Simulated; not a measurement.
# Abstraction of Cl: GaHCl2 + CH7Si2 → GaHCl + CH7ClSi2

Species: GaHCl2 `[Cl][GaH][Cl]`, singlet; CH7Si2 `[SiH2]C[SiH3]`, doublet; GaHCl `[Cl][GaH]`, doublet; CH7ClSi2 `[SiH3]C[SiH2]Cl`, singlet. A radical takes Cl: the energy is the difference in strength between the Ga–Cl bond broken and the Si–Cl bond made.

Shapes, held fixed at every level: PBE0-D4/def2-TZVP. Flexible molecules stand in one conformer, not always the lowest. Programs: an electronic-structure code. The zero-point and thermal change to 298 K, harmonic and unscaled (PBE0-D4/def2-TZVP), is +1.5 kJ/mol.

```csv
level,kind,ΔH(298 K) (kJ/mol),less CCSD(T)/def2-TZVPP
MP2/def2-SVP,perturbation theory,-10.8,+17.8
MP2/def2-TZVPP,perturbation theory,-29.6,-1.0
PBE-D4/def2-TZVPP,GGA,-36.7,-8.1
r2SCAN-D4/def2-TZVPP,meta-GGA,-32.9,-4.3
wB97X-V/def2-TZVPP,range-separated hybrid,-36.0,-7.4
B2PLYP/def2-TZVPP,double hybrid,-36.9,-8.3
CCSD(T)/def2-TZVPP,coupled cluster or CI,-28.6,0.0
```

The highest level, CCSD(T)/def2-TZVPP, gives ΔH(298 K) = -28.6 kJ/mol; the levels span -36.9 to -10.8. The column of differences is taken from that level and isn't an error. No measured value is set beside it here. Open shells run unrestricted. Relativity is left out for Ga. Outer-core shells of Ga are correlated, in sets that cover them unevenly.

Time and hardware: 28 timed runs behind this (inputs of 3 to 11 atoms) needed 1.4 s to 3.5 min of wall time each (median 6.5 s), on 2 to 4 threads of Intel Xeon Platinum 8581C (where recorded). Some hosts were shared with other jobs. The program was a development build.
